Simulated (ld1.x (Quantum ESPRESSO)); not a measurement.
Mn (Z = 25) ultrasoft: all-electron and pseudo phase curves

```
Element                 : Mn
Generator               : ld1.x (Quantum ESPRESSO) 7.5
Type                    : ultrasoft
Functional              : PW91
Relativity              : fully relativistic
Frozen core             : [Ar]
Valence charge          : 7
Reference configuration : 3d5 4s2 4p0
Partial waves           : 4s (bound): rcut 2.50, rcutus 2.70 bohr; 4s channel at 3.2 Ry: rcut 2.50, rcutus 2.70 bohr; 4p (bound, empty): rcut 2.00, rcutus 2.45 bohr; 4p channel at 2 Ry: rcut 2.00, rcutus 2.45 bohr; 3d (bound): rcut 0.75, rcutus 0.95 bohr; 3d channel at 0.95 Ry: rcut 0.75, rcutus 0.95 bohr
Local potential         : all-electron potential smoothed inside 2.15 bohr (lloc = -1)
Core correction         : Bessel-smoothed model core inside 0.45 bohr
Augmentation charge     : PSQ, radius 0.70 bohr
```

Open shells are filled in proportion to 2j + 1 (rel_dist='average').

The phase is arctan(r·u′/u) with u = r·R(r), unwrapped; energies in Ry, scanned from -3 to 5 Ry. A pole is an energy at which the radial function vanishes at the test radius. The pseudo phase is shifted by a multiple of π to meet the all-electron one at the reference energy, and phase errors are pseudo minus all-electron; the curves can meet again beyond the range given. Levels narrower than the energy grid can be missing from the lists of poles.

**Question.** For each channel, where are the poles, and over which energies does the pseudopotential scatter like the atom?

**Answer.**

| channel | radius (bohr) | reference energy (Ry) | poles, all-electron | poles, pseudo | unbroken range about the reference energy with phases within 0.05 rad | phase error 1 Ry above the reference energy (rad) |
| --- | --- | --- | --- | --- | --- | --- |
| s | 2.97 | -0.38 | 0.84 | 0.83 | the whole range | -0.001 |
| p1/2 | 2.97 | -0.11 | 1.64 | 1.64 | below 3.7 | -0.000 |
| p3/2 | 2.97 | -0.10 | 1.67 | 1.67 | below 3.7 | -0.000 |
| d3/2 | 2.97 | -0.51 | -0.43, 3.12 | -0.43, 3.12 | the whole range | +0.000 |
| d5/2 | 2.97 | -0.50 | -0.42, 3.13 | -0.42, 3.13 | the whole range | +0.000 |

Phases in the d3/2 channel:

```csv
E (Ry),all-electron,pseudo
-3.00,1.379,1.379
-2.52,1.362,1.362
-2.04,1.339,1.339
-1.56,1.304,1.304
-1.08,1.237,1.237
-0.60,0.533,0.533
-0.12,-1.843,-1.843
0.36,-2.035,-2.035
0.84,-2.455,-2.455
1.32,-3.671,-3.671
1.80,-4.349,-4.349
2.28,-4.559,-4.559
2.76,-4.660,-4.660
3.24,-4.728,-4.727
3.72,-4.785,-4.784
4.20,-4.848,-4.846
4.68,-4.939,-4.934
```

Cost: the run behind this took 1.9 s on one thread (processor not recorded).
